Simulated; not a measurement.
Bh XIV, configuration [Rn] 5f8. All-electron calculation, scalar-relativistic Kohn-Sham, PBE, spin-polarised, spherical densities, point nucleus; open shells are filled with parallel spins first (spin-orbit coupling, left out, can overturn this in heavy ions). Program: a radial shooting solver on a logarithmic mesh with Libxc functionals.

Normalised radial functions P(r) = r R(r), r in bohr:

r            5f up
0.0008291   0.0000
0.001267    0.0000
0.001936    0.0000
0.002958    0.0000
0.004521    0.0000
0.006908    0.0001
0.01056     0.0006
0.01613     0.0025
0.02465     0.0102
0.03766     0.0387
0.05755     0.1268
0.08794     0.3350
0.1344      0.6414
0.2053      0.7173
0.3138      0.0766
0.4794     -0.9775
0.7326     -1.2770
1.128      -0.6554
1.724      -0.1289
2.635      -0.0064

5f up: eigenvalue -276.29 eV, 1 radial node at r = 0.324 bohr, <r> = 0.738 bohr, 90 % of the charge inside 1.09 bohr.

Cost: the run behind this took 0.35 s (wall time) on one thread of Intel Xeon Platinum 8559C. The host was shared, so the time is rough.
